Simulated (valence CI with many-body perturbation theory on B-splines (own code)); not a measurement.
**Lv XII: E2, M1 decay**

Level of theory: valence CI with perturbative core correlation (CI+MBPT): five valence electrons over a frozen Dirac-Fock core [Rn] 5f14, radial functions for each j: 7 s, 7 p, 8 d, 6 f, 4 g, 1 h, with the one-electron correlation potential Σ1, the two-electron term Σ2, the three-electron term Σ3, Breit, model QED; selected CI, second order for the rest, scaled by the run's own slope (own B-spline code, finite nucleus).

No measured levels were compared; by estimate terms of the open shell hold to 2 to 4 % of their energy, and close levels can change places. Core correlation moves these levels by up to 17000 cm⁻¹, and in measured spectra 5 to 20 % of such shifts remained as error; rates that hang on mixing are uncertain with them. Among the levels kept, up to 610 cm⁻¹ of a level comes from second order outside the variational space, and about a tenth of that is noise between levels of different J, which matters for small intervals. Only levels of the ground parity were solved; by the run's estimate the other parity begins above the list, which can be wrong where configurations are misplaced. The start configuration was taken from a lighter ion of the sequence.

Lines 1 to 50 of 120 in falling wavelength, among levels below 30.966 eV, chosen from the decays that carry over 1 % of a level's rate. Wavelengths and rates use the calculated energies, so an error of 2000 cm⁻¹ moves a line at 2658 nm by 53 % and its rate by three times that or more. Electric multipoles are in the length gauge, E1 and E2 with the static RPA response of the core. Weak lines are less certain than strong ones. Lines between different terms over intervals too small for the method are left out, as are lines whose strength nearly cancels. Branching is blank where the lifetime is uncertain.

Levels are named by their leading jj configuration (3d3/2^4 stands for four electrons in 3d with j = 3/2), which in mixed levels can hold well under half, so a name can repeat and another be missing. Letters in brackets count levels of one name in rising energy.

```tsv
λ vac (nm)	Upper	Lower	Type	A (s⁻¹)	Branch %
2658	(6d3/2^3 6d5/2^2) J=9/2	(6d3/2^3 6d5/2^2) J=11/2	M1	4.82e-01	4.2
2592	(6d3/2^3 6d5/2^2) J=11/2	(6d3/2^3 6d5/2^2) J=7/2 [a]	E2	3.31e-07	
1587	(6d3/2^3 6d5/2^2) J=7/2 [b]	(6d3/2^3 6d5/2^2) J=5/2 [b]	M1	1.67e+00	2.3
1312	(6d3/2^3 6d5/2^2) J=9/2	(6d3/2^3 6d5/2^2) J=7/2 [a]	M1	4.78e+00	41.9
1192	(6d3/2^3 6d5/2^2) J=5/2 [b]	(6d3/2^3 6d5/2^2) J=3/2 [a]	M1	5.10e+00	2.4
953.2	(6d3/2^3 6d5/2^2) J=1/2	(6d3/2^3 6d5/2^2) J=3/2 [a]	M1	2.88e+01	96.2
738.6	(6d3/2^3 6d5/2^2) J=7/2 [a]	(6d3/2^3 6d5/2^2) J=5/2 [a]	M1	2.46e+01	1.6
626.8	(6d3/2^3 6d5/2^2) J=7/2 [b]	(6d3/2^3 6d5/2^2) J=7/2 [a]	M1	8.41e+00	11.5
573.2	(6d3/2^2 6d5/2^3) J=1/2 [b]	(6d3/2^2 6d5/2^3) J=3/2 [a]	M1	5.67e+01	1.4
540.8	(6d3/2^2 6d5/2^3) J=7/2 [b]	(6d3/2^2 6d5/2^3) J=7/2 [a]	M1	1.73e+01	1.3
526.1	(6d3/2^2 6d5/2^3) J=9/2 [c]	(6d3/2^2 6d5/2^3) J=9/2 [b]	M1	4.48e+01	2.7
517.1	(6d3/2^3 6d5/2^2) J=3/2 [b]	(6d3/2^3 6d5/2^2) J=1/2	M1	7.99e+00	1.4
466.5	(6d3/2^3 6d5/2^2) J=3/2 [b]	(6d3/2^3 6d5/2^2) J=5/2 [b]	M1	2.33e+01	4.1
431.2	(6d3/2^3 6d5/2^2) J=5/2 [b]	(6d3/2^3 6d5/2^2) J=5/2 [a]	M1	1.15e+02	54.9
420.5	(6d3/2^2 6d5/2^3) J=3/2 [c]	(6d3/2^2 6d5/2^3) J=1/2 [b]	M1	3.37e+01	1.6
393.7	(6d3/2^2 6d5/2^3) J=1/2 [a]	(6d3/2^3 6d5/2^2) J=3/2 [b]	M1	1.44e+02	3.2
344.0	(6d3/2^2 6d5/2^3) J=3/2 [a]	(6d3/2^3 6d5/2^2) J=3/2 [b]	M1	8.82e+01	1.3
335.9	(6d3/2^2 6d5/2^3) J=5/2 [b]	(6d3/2^3 6d5/2^2) J=3/2 [b]	M1	1.12e+02	3.1
335.2	(6d3/2^3 6d5/2^2) J=3/2 [b]	(6d3/2^3 6d5/2^2) J=3/2 [a]	M1	5.44e+01	9.5
331.8	(6d3/2^2 6d5/2^3) J=3/2 [c]	(6d3/2^2 6d5/2^3) J=5/2 [c]	M1	6.96e+01	3.4
325.3	(6d3/2^2 6d5/2^3) J=3/2 [b]	(6d3/2^2 6d5/2^3) J=5/2 [a]	M1	2.95e+01	1.4
256.1	(6d3/2^2 6d5/2^3) J=9/2 [a]	(6d3/2^3 6d5/2^2) J=7/2 [b]	M1	3.32e+02	13.6
249.0	(6d3/2^2 6d5/2^3) J=5/2 [c]	(6d3/2^3 6d5/2^2) J=3/2 [b]	M1	7.54e+02	15.7
243.5	(6d3/2^2 6d5/2^3) J=5/2 [a]	(6d3/2^3 6d5/2^2) J=3/2 [a]	M1	9.92e+01	1.4
241.4	(6d3/2^2 6d5/2^3) J=7/2 [a]	(6d3/2^3 6d5/2^2) J=5/2 [b]	M1	5.83e+02	16.0
236.2	(6d3/2^2 6d5/2^3) J=5/2 [a]	(6d3/2^3 6d5/2^2) J=7/2 [a]	M1	4.31e+02	6.2
235.3	(6d3/2^3 6d5/2^2) J=5/2 [a]	(6d3/2^4 6d5/2) J=5/2	M1	2.79e+03	100.0
231.1	(6d3/2^2 6d5/2^3) J=5/2 [d]	(6d3/2^2 6d5/2^3) J=5/2 [b]	M1	1.69e+02	3.1
230.1	(6d3/2^2 6d5/2^3) J=7/2 [a]	(6d3/2^3 6d5/2^2) J=9/2	M1	7.94e+02	21.8
227.4	(6d3/2^2 6d5/2^3) J=5/2 [d]	(6d3/2^2 6d5/2^3) J=3/2 [a]	M1	1.10e+02	2.0
224.1	(6d3/2^3 6d5/2^2) J=3/2 [b]	(6d3/2^3 6d5/2^2) J=5/2 [a]	M1	4.93e+01	8.6
223.5	(6d3/2^2 6d5/2^3) J=1/2 [a]	(6d3/2^3 6d5/2^2) J=1/2	M1	1.45e+03	32.7
222.7	(6d3/2^2 6d5/2^3) J=5/2 [b]	(6d3/2^3 6d5/2^2) J=7/2 [b]	M1	3.92e+02	10.7
215.1	(6d3/2^2 6d5/2^3) J=11/2	(6d3/2^3 6d5/2^2) J=9/2	M1	3.74e+02	14.9
215.0	(6d3/2^2 6d5/2^3) J=1/2 [b]	(6d3/2^3 6d5/2^2) J=3/2 [b]	M1	6.45e+01	1.6
213.7	(6d3/2 6d5/2^4) J=7/2 [a]	(6d3/2^2 6d5/2^3) J=5/2 [c]	M1	5.56e+02	6.9
206.6	(6d3/2^2 6d5/2^3) J=3/2 [a]	(6d3/2^3 6d5/2^2) J=1/2	M1	2.72e+02	3.9
205.4	(6d3/2 6d5/2^4) J=7/2 [a]	(6d3/2^2 6d5/2^3) J=9/2 [b]	M1	5.06e+02	6.3
200.2	(6d3/2 6d5/2^4) J=5/2 [a]	(6d3/2^2 6d5/2^3) J=3/2 [a]	M1	6.48e+02	6.4
199.0	(6d3/2^2 6d5/2^3) J=11/2	(6d3/2^3 6d5/2^2) J=11/2	M1	2.13e+03	85.0
198.0	(6d3/2^2 6d5/2^3) J=3/2 [a]	(6d3/2^3 6d5/2^2) J=5/2 [b]	M1	1.20e+03	17.3
195.7	(6d3/2^2 6d5/2^3) J=7/2 [a]	(6d3/2^3 6d5/2^2) J=7/2 [a]	M1	1.31e+03	36.1
195.5	(6d3/2^2 6d5/2^3) J=9/2 [a]	(6d3/2^3 6d5/2^2) J=11/2	M1	8.08e+02	33.0
195.3	(6d3/2^2 6d5/2^3) J=5/2 [b]	(6d3/2^3 6d5/2^2) J=5/2 [b]	M1	1.41e+03	38.4
188.5	(6d3/2^2 6d5/2^3) J=5/2 [d]	(6d3/2^2 6d5/2^3) J=7/2 [a]	M1	8.94e+02	16.5
187.2	(6d3/2^2 6d5/2^3) J=9/2 [b]	(6d3/2^3 6d5/2^2) J=7/2 [b]	M1	3.90e+02	7.9
186.5	(6d3/2^2 6d5/2^3) J=7/2 [b]	(6d3/2^3 6d5/2^2) J=7/2 [b]	M1	3.35e+02	24.9
181.8	(6d3/2^2 6d5/2^3) J=9/2 [a]	(6d3/2^3 6d5/2^2) J=7/2 [a]	M1	1.26e+03	51.5
181.1	(6d3/2^2 6d5/2^3) J=1/2 [a]	(6d3/2^3 6d5/2^2) J=3/2 [a]	M1	2.85e+03	64.0
180.9	(6d3/2^2 6d5/2^3) J=5/2 [c]	(6d3/2^3 6d5/2^2) J=7/2 [b]	M1	1.24e+03	25.8
```

Run time: the calculation behind this took 12 min of wall time on one thread of Intel Xeon at 2.3 GHz. The host was shared with other jobs, which can slow a run.
